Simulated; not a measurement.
`O=C[SiH2][SiH2][SiH3]` + `[CH3][Ga]([F])[SH]` → `[CH3][Ga]([SiH3])[SH]` + `O=C[SiH2][SiH2]F`  (redistribution)

Program: an electronic-structure code. Geometries: PBE0-D4/def2-TZVP. ΔE: electronic, gas phase. CCSD(T)/CBS is the MP2 limit (def2-TZVPP, def2-QZVPP) plus CCSD(T) − MP2 in def2-TZVPP, frozen cores. Functionals use def2-TZVPP. B3LYP here is the variant with VWN-RPA as its local correlation; programs differ in this. For Ga outer-core shells are correlated without core-valence functions, which leaves a few kJ/mol of doubt a bond. Scalar relativity is left out up to krypton. One conformer a species, not always the lowest.

Question: Is it downhill or uphill in electronic energy at CCSD(T)/CBS, and by how much? (An estimate is asked.)

Answer: The calculation gave: Downhill: ΔE = -34.5 kJ/mol.

Question: What do these levels give: B3LYP-D4, ωB97X-V, PBE, MP2/def2-TZVPP, SCS-MP2/def2-TZVPP, MP2/def2-QZVPP? (An estimate is asked.)

Answer: the program gave: B3LYP-D4 -32.1, ωB97X-V -27.1, PBE -24.6, MP2/def2-TZVPP -32.0, SCS-MP2/def2-TZVPP -34.0, MP2/def2-QZVPP -34.3 kJ/mol.

Largest T1 diagnostic among the species: 0.016.

From PBE to PBE0 (25 % exact exchange), in def2-TZVPP and without D4, ΔE moves by −3.3 kJ/mol. In def2-TZVPP, CCSD(T) changes the Hartree–Fock value by +9.8 kJ/mol (the triples alone add +2.7 kJ/mol) and MP2 changes it by +8.6 kJ/mol. The D4 term adds +3.6 kJ/mol with B3LYP and +2.0 kJ/mol with PBE0; it sums over pairs of atoms, weighted by their polarisabilities, and B3LYP, whose exchange is more repulsive, gets the larger term.

Wall times of runs on species here (8 to 13 atoms): PBE0-D4/def2-TZVPP single point (4 runs), 2.4 to 5.5 s each; wB97X-V/def2-TZVPP single point (4 runs), 6.5 to 13 s each; PBE0-D4/def2-TZVP relaxation (4 runs), 33 s to 2.3 min each; CCSD(T)/def2-TZVPP single point (4 runs), 82 s to 5.5 min each. They ran on 4 threads of Arm Neoverse V1 or Arm Neoverse V2. The hosts were shared, and the program was a development build.
